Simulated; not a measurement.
All-electron atom: Th3+ in [Rn] 5f1. Method: scalar-relativistic Kohn-Sham, LDA (Slater exchange, Perdew-Zunger correlation), spin-unpolarised, spherical densities, finite nucleus; Fermi nuclear charge, rms radius 5.7848 fm; computed with a radial shooting solver on a logarithmic mesh with Libxc functionals.

Local quantities along the radius. ELF = 1/(1 + alpha^2) is the electron localisation function; alpha = (tau - tau_W)/tau_unif compares the Pauli kinetic energy density with that of the uniform gas; r v_xc is r times the local exchange-correlation potential (hartree bohr). tau is taken from the large components.

r (bohr)    ELF    alpha    r v_xc
0.001041  1.000  0.02177   -0.1181
0.001222  0.999  0.02338   -0.1336
0.001423  0.999  0.02528   -0.1499
0.00167   0.999  0.02778   -0.1688
0.001944  0.999  0.03079   -0.1886
0.002281  0.999  0.03485   -0.2112
0.002655  0.998  0.03989   -0.2344
0.003116  0.998  0.04691   -0.2606
0.003628  0.997  0.05595   -0.2869
0.004257  0.995  0.06914   -0.3157
0.004956  0.993  0.08692   -0.3437
0.005816  0.987   0.1143   -0.3731
0.00677   0.977   0.1532   -0.4004
0.007945  0.955   0.2163   -0.4275
0.009249  0.912   0.3101   -0.4511
0.01085   0.822   0.4646   -0.4731
0.01264   0.681   0.6844   -0.4919
0.01483   0.505   0.9900   -0.5115
0.01726   0.380    1.277   -0.5336
0.02026   0.335    1.408   -0.5660
0.02358   0.379    1.281   -0.6093
0.02768   0.500    1.000   -0.6680
0.03222   0.633   0.7612   -0.7307
0.03781   0.724   0.6168   -0.7947
0.04402   0.741   0.5914   -0.8448
0.05165   0.673   0.6966   -0.8801
0.06013   0.527   0.9482   -0.8998
0.07057   0.379    1.281   -0.9222
0.08215   0.361    1.330   -0.9682
0.0964    0.489    1.023    -1.051
0.1122    0.643   0.7444    -1.138
0.1317    0.707   0.6432    -1.202
0.1533    0.630   0.7671    -1.214
0.1799    0.410    1.199    -1.192
0.2095    0.301    1.524    -1.200
0.2458    0.436    1.137    -1.291
0.2862    0.643   0.7459    -1.405
0.3358    0.717   0.6275    -1.470
0.3909    0.647   0.7387    -1.444
0.4588    0.443    1.122    -1.350
0.5341    0.316    1.472    -1.278
0.6268    0.428    1.156    -1.282
0.7296    0.616   0.7888    -1.314
0.8562    0.640   0.7504    -1.307
0.9968    0.511   0.9777    -1.250
1.17      0.374    1.295    -1.179
1.362     0.395    1.238    -1.140
1.598     0.561   0.8852    -1.122
1.86      0.686   0.6763    -1.087
2.183     0.687   0.6750    -1.001
2.542     0.553   0.8984   -0.8719
2.983     0.284    1.590   -0.7023
3.472     0.075    3.518   -0.5310
4.075     0.008    10.80   -0.3631
4.744     0.001    41.22   -0.2320
5.567     0.000    208.5   -0.1319
6.48      0.000     1038  -0.07088

On this mesh the ELF has minima near r = 0.020, 0.082, 0.21, 0.53, 1.2 bohr, which separate the shells, and maxima near 0.044 (0.74), 0.13 (0.71), 0.34 (0.72), 0.86 (0.64), 2.2 (0.69).

Cost: the calculation behind this took 0.17 s of wall time on one thread (processor not recorded).
